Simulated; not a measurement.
Reactions of C2H6OSeSi, SMILES `O[SiH2]C=C[SeH]`.

Gas-phase electronic energies from the program, PBE0-D4/def2-TZVP geometries. CCSD(T)/CBS adds triple-zeta CCSD(T) − MP2 to the extrapolated MP2 energy (def2 sets, frozen cores). This one scheme is used for every species. Double bonds are as drawn, so ΔE can hold a change between cis and trans. For Se outer-core shells are correlated without core-valence functions, which leaves a few kJ/mol of doubt a bond. Scalar relativity is left out up to krypton. One conformer a species, not always the lowest.

(1) Order these by ΔE at CCSD(T)/CBS, lowest first. (An estimate is asked.)
A. `O[SiH2]/C=C/[SeH]` + `N[SiH2][SiH](O)F` → `N[SiH2][SeH]` + `O[SiH2]/C=C\[SiH](O)F`
B. `O[SiH2]/C=C/[SeH]` + `NC([SiH3])[SiH2]O` → `NC([SiH3])[SeH]` + `O[SiH2]/C=C\[SiH2]O`
C. `O[SiH2]/C=C/[SeH]` + `CC#N` → `N#CC[SeH]` + `C=C[SiH2]O`
D. `O[SiH2]/C=C/[SeH]` + `C/C=C\F` → `C/C=C(\F)[SeH]` + `C=C[SiH2]O`
E. `O[SiH2]/C=C/[SeH]` + H₂ → `C=C[SiH2]O` + H₂Se
F. `O[SiH2]/C=C/[SeH]` + `CO[SiH](S)Cl` → `O[SiH2][SiH](S)Cl` + `CO/C=C\[SeH]`
G. `O[SiH2]/C=C/[SeH]` + `C/C(S)=C/O` → `C/C(S)=C\[SeH]` + `O/C=C/[SiH2]O`
H. `O[SiH2]/C=C/[SeH]` + `CO[SiH](C)N` → `C[SiH](N)[SiH2]O` + `CO/C=C\[SeH]`

Largest T1 diagnostic: 0.013, for `O/C=C/[SiH2]O`.

Results:

(1) A (-1.44 eV), E (-0.52 eV), G (-0.08 eV), B (+0.02 eV), D (+0.13 eV), C (+0.35 eV), F (+1.80 eV), H (+1.98 eV).

Wall-clock times of runs on species here: PBE0-D4/def2-TZVP vibrational analysis (8 runs), 0.15 s to 4 min each. They ran on 2 to 4 threads of various AMD EPYC, Arm Neoverse and Intel Xeon processors (where recorded), plus one NVIDIA H100 GPU for one of the runs. Some shared hosts and GPUs; development build.
